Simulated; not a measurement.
Question: Name a neutral molecule of B, C, S, Si and H with HOMO–LUMO gap (PBE0/def2-TZVPP) between 6.75 and 7.05 eV and HOMO energy (PBE/def2-TZVPP) between -7.05 and -6.75 eV (PBE0-D4/def2-TZVP geometry).

Answer: `CBS[SiH3]` (6.87 eV, -6.82 eV); `[SiH3]CBS` (7.03 eV, -6.85 eV); `CCBS[SiH3]` (6.81 eV, -6.81 eV). Other molecules can fit too; these were computed, each in one conformer that needn't be the lowest.

Wall-clock times of runs on species here: PBE0-D4/def2-TZVP vibrational analysis (3 runs), 2.7 to 3.5 min each. They ran on 2 to 4 threads of Arm Neoverse V1 (where recorded). Some shared hosts; development build.
